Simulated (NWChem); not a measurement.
System: CH₅AlAsF; SMILES [CH3][Al]([F])[AsH2]

Input file for NWChem:

```
start job
memory heap 200 mb stack 900 mb global 1100 mb
geometry units angstroms noautoz
  Al    -0.049509     1.077477     0.034765
  As     0.026580    -1.346352    -0.054172
  H     -0.982000    -1.433967     1.086255
  H      1.222322    -1.360639     0.895098
  F     -1.584200     1.744777     0.071799
  C      1.458310     2.303358    -0.018877
  H      1.315813     3.061318    -0.806999
  H      2.419947     1.797327    -0.195326
  H      1.536179     2.849157     0.937013
end
basis spherical
  Al library def2-svp
  As library def2-svp
  H library def2-svp
  F library def2-svp
  C library def2-svp
end
dft
  xc pbe0
  iterations 150
  mulliken
end
task dft energy
```

Parts of the log:

```
             Northwest Computational Chemistry Package (NWChem) 7.3.0
             --------------------------------------------------------

 C1  symmetry detected

                             Geometry "geometry" -> ""
                             -------------------------

 Output coordinates in angstroms (scale by  1.889725989 to convert to a.u.)

  No.       Tag          Charge          X              Y              Z
 ---- ---------------- ---------- -------------- -------------- --------------
    1 Al                  13.0000    -0.03498954     1.01760180    -0.00107347
    2 As                  33.0000    -0.00059075    -1.40838457    -0.04638569
    3 H                    1.0000    -1.04664282    -1.45801707     1.06212476
    4 H                    1.0000     1.16364785    -1.42729965     0.94119078
    5 F                    9.0000    -1.55757223     1.71265896    -0.02504764
    6 C                    6.0000     1.49602071     2.21532141    -0.02667013
    7 H                    1.0000     1.39279341     2.96175713    -0.83173093
    8 H                    1.0000     2.45336888     1.68923730    -0.16329849
    9 H                    1.0000     1.55321713     2.77633057     0.92184614

 Effective nuclear repulsion energy (a.u.)     299.0572883951

                                 NWChem DFT Module
                                 -----------------

 Summary of "ao basis" -> "ao basis" (spherical)
 ------------------------------------------------------------------------------
       Tag                 Description            Shells   Functions and Types
 ---------------- ------------------------------  ------  ---------------------
 Al                         def2-svp                 8       18   4s3p1d
 As                         def2-svp                12       32   5s4p3d
 H                          def2-svp                 3        5   2s1p
 F                          def2-svp                 6       14   3s2p1d
 C                          def2-svp                 6       14   3s2p1d

            General Information
            -------------------
          SCF calculation type: DFT
          Wavefunction type:  closed shell.
          No. of atoms     :     9
          No. of electrons :    66
           Alpha electrons :    33
            Beta electrons :    33
          Charge           :     0
          Spin multiplicity:     1
          Use of symmetry is: off; symmetry adaption is: off
          Maximum number of iterations: 150
          AO basis - number of functions:   103
                     number of shells:    47
          Convergence on energy requested:  1.00D-06
          Convergence on density requested:  1.00D-05
          Convergence on gradient requested:  5.00D-04

              XC Information
              --------------
                         PBE0 Method XC Functional
                     Hartree-Fock (Exact) Exchange  0.250
          PerdewBurkeErnzerhof Exchange Functional  0.750
            Perdew 1991 LDA Correlation Functional  1.000 local
           PerdewBurkeErnz. Correlation Functional  1.000 non-local

             Grid Information
             ----------------
          Grid used for XC integration:  medium
          Radial quadrature: Mura-Knowles
          Angular quadrature: Lebedev.
          Tag              B.-S. Rad. Rad. Pts. Rad. Cut. Ang. Pts.
          ---              ---------- --------- --------- ---------
          Al                  1.25       88           9.0       590
          As                  1.15      112          12.0       590
          H                   0.35       45          13.0       434
          F                   0.50       49          11.0       434
          C                   0.70       49          12.0       434
          Grid pruning is: on
          Number of quadrature shells:   523
          Spatial weights used:  Erf1

      Superposition of Atomic Density Guess
      -------------------------------------

 Sum of atomic energies:       -2615.06476092

      Non-variational initial energy
      ------------------------------

 Total energy =   -2616.172261
 1-e energy   =   -4238.452056
 2-e energy   =    1323.222506
 HOMO         =      -0.277799
 LUMO         =       0.010914

     ---------------------------------------------
      Total Density - Mulliken Population Analysis
     ---------------------------------------------

    Atom       Charge   Shell Charges
 -----------   ------   -------------------------------------------------------
    1 Al  13    11.83   2.00  1.99  0.83  0.17  5.93  0.51  0.25  0.15
    2 As  33    33.28   2.00  2.00  2.00  1.28  0.50  6.00  5.98  1.51  1.95  8.17  1.78  0.10
    3 H    1     0.95   0.62  0.32  0.02
    4 H    1     0.95   0.62  0.32  0.01
    5 F    9     9.69   1.99  1.15  0.79  3.57  2.18  0.00
    6 C    6     6.72   1.99  0.97  0.30  2.14  1.31  0.01
    7 H    1     0.86   0.65  0.19  0.03
    8 H    1     0.86   0.65  0.18  0.03
    9 H    1     0.86   0.65  0.19  0.03

   convergence    iter        energy       DeltaE   RMS-Dens  Diis-err
 ---------------- ----- ----------------- --------- --------- ---------
 d= 0,ls=0.0,diis     1  -2618.2877948616 -2.92D+03  1.37D-02  6.47D-01
 d= 0,ls=0.0,diis     2  -2618.2296461604  5.81D-02  7.61D-03  1.53D+00
 d= 0,ls=0.0,diis     3  -2618.3628629639 -1.33D-01  9.84D-04  1.67D-02
 d= 0,ls=0.0,diis     4  -2618.3639472346 -1.08D-03  4.18D-04  3.09D-03
 d= 0,ls=0.0,diis     5  -2618.3643029104 -3.56D-04  9.69D-05  1.86D-04
  Resetting Diis
 d= 0,ls=0.0,diis     6  -2618.3643279878 -2.51D-05  2.30D-05  3.49D-06
 d= 0,ls=0.0,diis     7  -2618.3643283449 -3.57D-07  1.79D-05  6.10D-07
 d= 0,ls=0.0,diis     8  -2618.3643283236  2.12D-08  8.57D-06  9.73D-07

         Total DFT energy =    -2618.364328323619
      One electron energy =    -4242.175915303512
           Coulomb energy =     1443.756247663786
    Exchange-Corr. energy =     -119.001949078973
 Nuclear repulsion energy =      299.057288395081

 Numeric. integr. density =       65.999979007159

                       DFT Final Molecular Orbital Analysis
                       ------------------------------------

 Vector   31  Occ=2.000000D+00  E=-3.560364D-01
              MO Center=  5.5D-01,  8.4D-01,  2.8D-02, r^2= 4.1D+00
   Bfn.  Coefficient  Atom+Function         Bfn.  Coefficient  Atom+Function
  ----- ------------  ---------------      ----- ------------  ---------------
     3      0.331460  1 Al s                 78     -0.259937  6 C  px
    64      0.225807  5 F  px                 2      0.206700  1 Al s
    56     -0.171234  4 H  s                 79     -0.169188  6 C  py
     8      0.163100  1 Al px                31      0.154103  2 As py
    67     -0.143729  5 F  px                34      0.136152  2 As py

 Vector   32  Occ=2.000000D+00  E=-3.169128D-01
              MO Center=  2.3D-01, -4.2D-01, -2.1D-02, r^2= 4.4D+00
   Bfn.  Coefficient  Atom+Function         Bfn.  Coefficient  Atom+Function
  ----- ------------  ---------------      ----- ------------  ---------------
    32     -0.313348  2 As pz                22      0.301066  2 As s
    35     -0.288476  2 As pz                23      0.265058  2 As s
    51     -0.200211  3 H  s                 29      0.196410  2 As pz
    21     -0.193182  2 As s                 78      0.175237  6 C  px
    56     -0.172633  4 H  s                 79      0.152479  6 C  py

 Vector   33  Occ=2.000000D+00  E=-2.644076D-01
              MO Center=  1.6D-01, -7.0D-01, -4.2D-02, r^2= 4.1D+00
   Bfn.  Coefficient  Atom+Function         Bfn.  Coefficient  Atom+Function
  ----- ------------  ---------------      ----- ------------  ---------------
    34      0.410549  2 As py                31      0.351070  2 As py
    22     -0.246373  2 As s                 28     -0.217142  2 As py
    35      0.193510  2 As pz                 9     -0.185152  1 Al py
    79      0.150606  6 C  py                78      0.148585  6 C  px
    77     -0.146173  6 C  s                 21      0.143556  2 As s

 Vector   34  Occ=0.000000D+00  E=-2.747685D-02
              MO Center= -7.0D-03,  7.7D-01,  1.5D-01, r^2= 4.2D+00
   Bfn.  Coefficient  Atom+Function         Bfn.  Coefficient  Atom+Function
  ----- ------------  ---------------      ----- ------------  ---------------
    13      0.782331  1 Al pz                10      0.346170  1 Al pz
    52     -0.284625  3 H  s                 23      0.269489  2 As s
    90      0.199747  7 H  s                  7     -0.186088  1 Al pz
   100     -0.181109  9 H  s                 57     -0.173842  4 H  s
    66      0.169267  5 F  pz                69     -0.166245  5 F  pz

 Vector   35  Occ=0.000000D+00  E=-2.583199D-03
              MO Center=  1.6D-01,  6.7D-01, -3.5D-02, r^2= 6.2D+00
   Bfn.  Coefficient  Atom+Function         Bfn.  Coefficient  Atom+Function
  ----- ------------  ---------------      ----- ------------  ---------------
     4      1.457317  1 Al s                 77     -0.892192  6 C  s
    23     -0.692176  2 As s                 34     -0.567405  2 As py
    22     -0.305316  2 As s                 52      0.279639  3 H  s
   100      0.261227  9 H  s                 57      0.222440  4 H  s
    35     -0.217301  2 As pz                63     -0.200104  5 F  s

 Vector   36  Occ=0.000000D+00  E= 1.568415D-02
              MO Center=  1.5D-02, -9.4D-01,  9.3D-02, r^2= 4.1D+00
   Bfn.  Coefficient  Atom+Function         Bfn.  Coefficient  Atom+Function
  ----- ------------  ---------------      ----- ------------  ---------------
    33      0.920885  2 As px                57     -0.824533  4 H  s
    52      0.732023  3 H  s                 11      0.442339  1 Al px
    77     -0.268682  6 C  s                 56     -0.240846  4 H  s
    30      0.232091  2 As px                51      0.219272  3 H  s
    27     -0.154644  2 As px                63      0.152509  5 F  s

[...]
```

Level: PBE0/def2-SVP. The geometry was optimised at PBE0/def2-SVP.
